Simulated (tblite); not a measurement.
Calculated harmonic vibrations of the isolated species, GFN2-xTB (tblite), most abundant isotopes, no scaling. Against measured fundamentals such values can be off by several per cent, at times by over 20. Modes of hydrogen on phosphorus and silicon can be 10 to 20 % off. One conformer each. Thermal functions are those of the rigid rotor and harmonic oscillator, without mixing of conformers.

Question: Order these by their ideal-gas entropy at 298.15 K and 1 bar, highest first (cal/(mol K)).
A. `CCN1N=NC=C1C(F)(F)F`
B. `OCCC/P=P\CC(F)(F)F`
C. `C[Si@@H](N)SCC#N`
D. `C[C@H](C=O)S[SiH2]C=C`
E. `OCc1ncc(F)o1`
F. `C#CC[P@@](C)(=O)C(C)C`
G. `CC[P@@H](=O)C1=CCCC1`

Answer: B (118.2), F (109.7), D (105.9), G (104.2), C (102.4), A (100.8), E (84.6).

```tsv
SMILES	atoms	mass (u)	symmetry number	modes under 300 cm⁻¹	ZPE (kcal/mol)	S translation (cal/(mol K))	S rotation	S vibration	S	Cp
OCCC/P=P\CC(F)(F)F	20	204.01	1	10	87.6	41.9	31.6	44.7	118.2	47.9
C#CC[P@@](C)(=O)C(C)C	22	144.07	1	11	112.7	40.8	29.6	39.4	109.7	46.8
C=C[SiH2]S[C@H](C)C=O	18	146.02	1	10	83.4	40.9	29.5	35.5	105.9	41.7
CC[P@@H](=O)C1=CCCC1	22	144.07	1	8	115.3	40.8	29.7	33.7	104.2	40.3
C[Si@@H](N)SCC#N	15	132.02	1	9	67.7	40.6	28.9	32.9	102.4	37.9
CCn1nncc1C(F)(F)F	17	165.05	1	7	73.3	41.2	30.0	29.6	100.8	38.3
OCc1ncc(F)o1	12	117.02	1	3	50.2	40.2	27.9	16.4	84.6	27.1
```

Entropies and Cp are for 298.15 K and 1 bar.

Run times: 4 of the runs behind this (GFN2-xTB harmonic vibrations; inputs of 12 to 20 atoms) needed 0.37 to 1.3 s of wall time each, on one thread of various Arm Neoverse and Intel Xeon processors. The hosts were shared, so the times are rough.
